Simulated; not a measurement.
The numbers below are computed, except where a source is named.
Species: neutral roentgenium. Configuration: [Rn] 5f14 6d10 7p1 (a chosen configuration; the ground configuration is not known). Code: a radial shooting solver on a logarithmic mesh with Libxc functionals. Model: scalar-relativistic Kohn-Sham, exchange-only B88, spin-polarised, spherical densities, finite nucleus; open shells are filled with parallel spins first (spin-orbit coupling, left out, can overturn this in heavy ions); Fermi nuclear charge, rms radius 6.05 fm (estimated from 0.836 A^(1/3) + 0.57 fm).

Radial electron density D(r) = 4 pi r^2 rho(r):

r (bohr),D(r) (e/bohr),spin D(r)
0.0005334,33.39,0.00000353
0.0007405,47.57,0.00000520
0.001036,66.71,0.00000787
0.00145,90.66,0.0000125
0.002013,117.6,0.0000212
0.002817,145.4,0.0000411
0.00391,166.6,0.0000869
0.005471,174.7,0.000198
0.007595,165.7,0.000439
0.01063,149.2,0.000910
0.01487,151.4,0.00158
0.02065,188.8,0.00196
0.02889,229.8,0.000874
0.04011,215.0,-0.00208
0.05612,183.3,-0.00369
0.07853,219.1,-0.000289
0.109,214.0,0.00127
0.1526,156.6,-0.00111
0.2118,179.3,-0.00137
0.2963,120.2,0.0000174
0.4147,71.49,0.000901
0.5757,69.43,-0.0102
0.8056,38.62,0.0210
1.118,21.66,-0.0330
1.565,11.06,-0.0619
2.172,4.371,0.106
3.04,1.343,0.262
4.254,0.3932,0.239
5.905,0.1363,0.125
8.263,0.03472,0.0345
11.47,0.004430,0.00443
16.05,0.0001874,0.000187

D(r) has 5 maxima, at r = 0.00538, 0.0315, 0.0914, 0.215, 0.498 bohr, and minima at 0.0125, 0.0561, 0.156, 0.411 bohr, inside which lie 1.78, 10.53, 30.22, 62.73 electrons.

The run behind this took 0.55 s on one thread (processor not recorded).
